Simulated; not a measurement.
The numbers below are computed, except where a source is named.
Q: These are the eigenvalues of the occupied orbitals of an atom or ion with whole-number occupations (eV). Code: a radial shooting solver on a logarithmic mesh with Libxc functionals. Model: Dirac Kohn-Sham, BLYP, spin-unpolarised, spherical densities, finite nucleus; Fermi nuclear charge, rms radius of each element as measured or else 0.836 A^(1/3) + 0.57 fm.

orbital  eigenvalue
1s1/2     -149489.1
2s1/2     -29087.96
2p1/2     -28203.30
2p3/2     -21715.70
3s1/2     -7578.349
3p1/2     -7161.251
3p3/2     -5626.669
3d3/2     -4970.652
3d5/2     -4680.524
4s1/2     -2044.621
4p1/2     -1848.195
4p3/2     -1427.949
4d3/2     -1118.450
4d5/2     -1044.747
4f5/2     -636.7963
4f7/2     -616.0815
5s1/2     -479.0057
5p1/2     -396.5700
5p3/2     -285.8615
5d3/2     -165.4215
5d5/2     -149.2048
6s1/2      -73.0992
6p1/2      -48.0856
6p3/2      -30.6322
5f5/2      -16.6771
5f7/2      -14.2774
7s1/2       -7.3739
7p1/2       -3.1235

Which element is it, and in what charge state? The configuration may be excited. Open shells, if any, fill j = l - 1/2 first.

A: Z = 102, nobelium, charge 0: No in [Hg] 5f14 6p4 7s2 7p2. The list shows which subshells hold electrons but not how many an open one holds; the 1s level, -5493.6 hartree, gives Z - s = 104.8 by -(Z - s)^2/2, which with screening and relativity narrows Z to a few neighbours, and the depths of the outer levels then fix element, charge and occupations together.

Timing: the run behind this took 0.3 s (wall time) on one thread (processor not recorded).
